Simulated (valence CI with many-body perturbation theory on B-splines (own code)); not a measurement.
Hyperfine factors and g values of Rf97+

Calculated by relativistic CI+MBPT: five valence electrons over a frozen Dirac-Fock core [He], a basis of 11 s, 11 p, 10 d, 8 f, 5 g, 2 h functions for each j, with the one-electron correlation potential Σ1 (screened to all orders), the two-electron term Σ2, the three-electron term Σ3, Breit, model QED; selected single and double excitations, second order for the rest, scaled by the run's own slope (own B-spline code, finite nucleus).

No measured spectrum was set against this ion. As an estimate, large intervals hold to a few tenths of a per cent, small ones and those within an open d or f shell to about a per cent. Among the levels kept, up to 6800 cm⁻¹ of a level comes from second order outside the variational space, and about a tenth of that is noise between levels of different J, which matters for small intervals.

A/g_I is the dipole constant over the nuclear g factor μ/I (μ in nuclear magnetons, uniformly magnetised nucleus), B/Q the quadrupole constant per barn. Both hold the static response of the core; the bare values leave it out. Large factors of s and p1/2 electrons are usually good to 5 to 10 %; those of open d and f shells near neutrality can be off by tens of per cent, and small factors of p3/2, d and f electrons come from cancelling terms and can be off by a factor of two or in sign, in half-filled shells by more. B is blank for J = 1/2, where it vanishes, and for nearly pure S terms. Energies count from the lowest level.

Levels are named by their leading jj configuration (3d3/2^4 stands for four electrons in 3d with j = 3/2), which in mixed levels can hold well under half, so a name can repeat and another be missing. Letters in brackets count levels of one name in rising energy.

```tsv
Level	E (× 10³ cm⁻¹)	g	A/g_I (MHz)	A/g_I bare	B/Q (MHz/b)	B/Q bare
(2s^2 2p1/2^2 2p3/2) J=3/2	0.00	1.264	2570000	2620000	5470000	5480000
(2s^2 2p1/2 2p3/2^2) J=3/2	59681	1.402	-8270000	-8200000	129000	129000
(2s^2 2p1/2 2p3/2^2) J=5/2	59811	1.118	1.35e+07	1.35e+07	-10500	-10500
(2s^2 2p1/2 2p3/2^2) J=1/2	60611	0.550	5.69e+07	5.68e+07		
(2s 2p1/2^2 2p3/2^2) J=5/2	64547	1.390	3.20e+07	3.18e+07	306000	306000
(2s 2p1/2^2 2p3/2^2) J=1/2	65988	1.903	1.50e+08	1.48e+08		
(2s 2p1/2^2 2p3/2^2) J=3/2	66007	1.134	-2.69e+07	-2.66e+07	-260000	-260000
(2s^2 2p3/2^3) J=3/2	120630	1.256	2620000	2660000	-5630000	-5640000
(2s 2p1/2 2p3/2^3) J=3/2 [a]	124740	1.563	3.15e+07	3.13e+07	-4290000	-4300000
(2s 2p1/2 2p3/2^3) J=5/2	125070	1.241	4.31e+07	4.28e+07	-5860000	-5870000
(2s 2p1/2 2p3/2^3) J=3/2 [b]	126120	0.947	527000	737000	-2120000	-2120000
(2s 2p1/2 2p3/2^3) J=1/2	126120	1.297	-6.50e+07	-6.43e+07		
(2p1/2^2 2p3/2^3) J=3/2	131500	1.260	2460000	2580000	-5520000	-5530000
(2s^2 2p1/2^2 3s) J=1/2	135800	1.959	4.32e+07	4.29e+07		
(2s^2 2p1/2^2 3p1/2) J=1/2	137280	0.618	1.74e+07	1.74e+07		
(2s^2 2p1/2^2 3p3/2) J=3/2	155010	1.302	804000	825000	1800000	1800000
(2s^2 2p1/2^2 3d3/2) J=3/2	156080	0.767	456000	457000	332000	334000
(2s^2 2p1/2^2 3d5/2) J=5/2	159950	1.171	150000	150000	314000	316000
(2s 2p3/2^4) J=1/2	186370	1.870	1.51e+08	1.50e+08		
(2p1/2 2p3/2^4) J=1/2	191740	0.550	5.73e+07	5.71e+07		
(2s^2 2p1/2 2p3/2 3s) J=3/2 [a]	195850	1.620	4760000	4730000	3630000	3630000
(2s^2 2p1/2 2p3/2 3s) J=5/2	195960	1.259	2.17e+07	2.16e+07	5460000	5460000
(2s^2 2p1/2 2p3/2 3s) J=1/2	195980	1.263	-2.92e+07	-2.90e+07		
(2s^2 2p1/2 2p3/2 3s) J=3/2 [b]	196070	0.899	1.32e+07	1.33e+07	3050000	3050000
(2s^2 2p1/2 2p3/2 3p1/2) J=1/2	197270	1.706	-2.05e+07	-2.04e+07		
(2s^2 2p1/2 2p3/2 3p1/2) J=3/2 [a]	197300	1.082	1.05e+07	1.05e+07	1080000	1080000
(2s^2 2p1/2 2p3/2 3p1/2) J=5/2	197360	0.992	1.65e+07	1.65e+07	5440000	5450000
(2s^2 2p1/2 2p3/2 3p1/2) J=3/2 [b]	198130	1.259	4100000	4150000	5530000	5530000
(2s 2p1/2^2 2p3/2 3s) J=5/2	200220	1.532	4.03e+07	4.00e+07	5520000	5530000
(2s 2p1/2^2 2p3/2 3s) J=3/2 [a]	200640	1.361	4.50e+07	4.46e+07	2830000	2840000
(2s 2p1/2^2 2p3/2 3s) J=1/2	201510	0.807	-5.98e+07	-5.90e+07		
(2s 2p1/2^2 2p3/2 3s) J=3/2 [b]	201690	1.341	-1.48e+07	-1.46e+07	3990000	3990000
(2s 2p1/2^2 2p3/2 3p1/2) J=5/2	201790	1.266	3.51e+07	3.48e+07	5470000	5480000
(2s 2p1/2^2 2p3/2 3p1/2) J=3/2 [a]	201830	1.589	4.45e+07	4.41e+07	3790000	3800000
(2s^2 2p1/2^2 4s) J=1/2	201870	1.973	1.69e+07	1.68e+07		
(2s^2 2p1/2^2 4p1/2) J=1/2	202470	0.641	6620000	6610000		
(2s 2p1/2^2 2p3/2 3p1/2) J=3/2 [b]	202980	0.935	-1.77e+07	-1.74e+07	2990000	2990000
(2s 2p1/2^2 2p3/2 3p1/2) J=1/2	202990	1.256	-5.11e+07	-5.05e+07		
(2s^2 2p1/2^2 4p3/2) J=3/2	209780	1.316	351000	360000	784000	784000
(2s^2 2p1/2^2 4d3/2) J=3/2	210190	0.781	197000	197000	155000	155000
```

Time and hardware: the run behind this took 76 s (wall time) on one thread of Intel Xeon 6975P-C (Granite Rapids). The host was shared, so the time is rough.
